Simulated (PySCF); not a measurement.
By single points with B3LYP-D3(BJ)/def2-TZVP this is an excited spin state. This state lies 0.26 eV above the relaxed state of multiplicity 5. The geometry has C4 symmetry (within 0.05 Å) and had no frequency check at the DFT level, so a distortion to lower symmetry isn't ruled out.

B3LYP has the VWN-RPA correlation part, as in Gaussian. 

Cartesian coordinates (Å):
```xyz
18

Fe     0.0004    -0.0009     0.0745
O      0.0099    -0.0184     1.6556
N      2.0099     0.0108    -0.1182
H      2.4153    -0.5181     0.6659
H      2.3894    -0.4141    -0.9756
H      2.4570     0.9340    -0.0576
N     -0.0101     2.0115    -0.0852
H      0.4261     2.4050    -0.9305
H     -0.9341     2.4578    -0.0297
H      0.5084     2.4038     0.7124
N     -2.0112    -0.0083    -0.0940
H     -2.4008     0.4331    -0.9385
H     -2.4578    -0.9325    -0.0458
H     -2.4071     0.5054     0.7048
N      0.0089    -2.0094    -0.1298
H     -0.4385    -2.3842    -0.9777
H      0.9334    -2.4565    -0.0964
H     -0.4991    -2.4192     0.6657
```
Charge +2, spin multiplicity 3.

Question: Give the charge on the central atom (Mulliken), charge on the central atom (meta-Löwdin) and spin population on the central atom (Mulliken) at the level B3LYP-D3(BJ)/def2-TZVP // r2SCAN-D4/def2-SVP (PySCF).

Answer: 
charge on the central atom (Mulliken): 0.61 e
charge on the central atom (meta-Löwdin): 1.18 e
spin population on the central atom (Mulliken): 1.19
